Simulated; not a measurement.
Consider the isomerisation: `[OH][AlH][CH2][GeH3]` → `C[O][GeH2][AlH2]`.

Calculated with an electronic-structure code (gas phase, PBE0-D4/def2-TZVP geometries, no zero-point term in ΔE). CCSD(T)/CBS is the MP2 limit (def2-TZVPP, def2-QZVPP) plus CCSD(T) − MP2 in def2-TZVPP, frozen cores. For Ge outer-core shells are correlated without core-valence functions, which leaves a few kJ/mol of doubt a bond. Scalar relativity is left out up to krypton. Each species was taken in one conformer, which may not be the lowest.

Q: Is it downhill or uphill in electronic energy at CCSD(T)/CBS, and by how much? (Best estimate.)

A: The calculation gave: Uphill: ΔE = +203.4 kJ/mol.

Q: What do these levels give: SCS-MP2/def2-TZVPP, CCSD(T)/def2-TZVPP, SCS-MP2/def2-QZVPP, HF/CBS(def2), MP2/CBS(def2), CCSD/CBS(def2)? (Estimate.)

A: Computed: SCS-MP2/def2-TZVPP 202.2, CCSD(T)/def2-TZVPP 198.9, SCS-MP2/def2-QZVPP 205.5, HF/CBS(def2) 183.1, MP2/CBS(def2) 218.6, CCSD/CBS(def2) 202.6 kJ/mol.

Largest T1 diagnostic among the species: 0.012.

From PBE to PBE0 (25 % exact exchange), in def2-TZVPP and without D4, ΔE moves by +6.1 kJ/mol. In def2-TZVPP, CCSD(T) changes the Hartree–Fock value by +16.5 kJ/mol (the triples alone add +0.8 kJ/mol) and MP2 changes it by +31.7 kJ/mol.

Wall-clock times of runs on species here (11 atoms): PBE0-D4/def2-TZVPP single point (2 runs), 2 to 3.2 s each; MP2/def2-QZVPP single point (2 runs), 16 to 22 s each; CCSD(T)/def2-TZVPP single point (2 runs), 49 s to 2.7 min each; PBE0-D4/def2-TZVP vibrational analysis, 2.1 min. They ran on 4 threads of Arm Neoverse V2 or Intel Xeon 6975P-C. The hosts were shared with other jobs. The program was a development build.
